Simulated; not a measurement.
Task: Neutral curium, 96 electrons, occupied as [Rn] 5f7 6d1 7s2 (the NIST ground configuration). All-electron calculation, Dirac Kohn-Sham, PBEsol, spin-unpolarised, spherical densities, finite nucleus; open shells are shared between the two j in proportion to 2j + 1; Fermi nuclear charge, rms radius 5.8153 fm. Program: a radial shooting solver on a logarithmic mesh with Libxc functionals. Some entries of the table are withheld. Estimate them.

orbital,occ.,eigenvalue (Ry),<r^2> (bohr^2),<r> (bohr)
1s1/2,2,-9431.470,0.0002320,0.01281
2s1/2,2,-1790.830,0.003392,0.05292
2p1/2,2,-1731.790,0.002310,(1)
2p3/2,4,-1383.658,0.003469,(2)
3s1/2,2,-458.4271,0.02197,0.1380
3p1/2,2,-430.9770,0.01962,0.1292
3p3/2,4,-349.8750,0.02569,0.1486
3d3/2,4,-306.1508,0.01916,0.1278
3d5/2,6,-290.0965,0.02076,0.1334
4s1/2,2,-119.8468,0.1010,0.2988
4p1/2,2,(3),0.1000,0.2962
4p3/2,4,(4),0.1266,0.3338
4d3/2,4,-65.45116,0.1245,0.3287
4d5/2,6,-61.53520,0.1328,0.3398
4f5/2,6,-34.98866,0.1232,0.3250
4f7/2,8,-33.93120,0.1271,0.3304
5s1/2,2,-27.30570,0.4217,0.6140
5p1/2,2,-22.21627,0.4530,0.6350
5p3/2,4,-16.82236,0.5735,0.7148
5d3/2,4,-9.33107,0.7078,0.7894
5d5/2,6,-8.52506,0.7583,0.8171
6s1/2,2,-4.08740,2.031,1.348
6p1/2,2,-2.57797,2.537,1.501
6p3/2,4,-1.70396,3.491,1.758
5f5/2,3,-0.54767,1.822,1.215
5f7/2,4,-0.44504,1.965,1.256
7s1/2,2,-0.33486,16.50,3.816
6d3/2,0.4,-0.17753,11.14,3.027
6d5/2,0.6,-0.13515,13.37,3.303

Result: 
(1) 2p1/2 <r> (bohr): 0.04255
(2) 2p3/2 <r> (bohr): 0.05334
(3) 4p1/2 eigenvalue (Ry): -107.2115
(4) 4p3/2 eigenvalue (Ry): -85.60612

The run behind this took 0.39 s on one thread (processor not recorded).
